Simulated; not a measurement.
Someone proposes this structure and relaxes it. BHCl, start shape: linear.

```xyz
3

B      0.0000     0.0000     0.2488
H      0.0000     0.0000     1.4580
Cl     0.0000     0.0000    -1.7068
```
Charge 0, spin multiplicity 2.

Level of theory: frozen-core CCSD(T)/def2-TZVP, unrestricted as run.

After 7 energy evaluations the energy has fallen by 67.4 kJ/mol and the intended bonds are there, in a shape that is linear. The end point (C∞v): first-order saddle, 1159i cm⁻¹. The lowest imaginary mode moves mainly H2. The symmetry of the start probably held the run here.
Followed downhill from there, the structure relaxes by a further 74.9 kJ/mol and now the bonds are those of the previous point, in a shape that is bent, 123° (now against before: sorted bond angles differing by up to 57°). The end point (Cs): minimum.

Final distances B1–H2 1.193 Å, B1–Cl3 1.720 Å; angles at B1 123°.

At the end point <S²> of the reference = 0.75. At the first point: This linear structure has bending modes that are not degenerate, as happens for one component of a Π or Δ state; one real determinant describes such a state only in part. At the first point: The multiplicity was held at 2; other spin states were not compared, and one may lie lower. Bonds are judged by distance (1.2 times the sum of covalent radii, 1.32 for bridging hydrogen, 1.5 where pieces are held stiffly; atoms across a flat four-ring of two O, N, S or halogen bridges, and doubly bridged s-block atoms, are not joined).
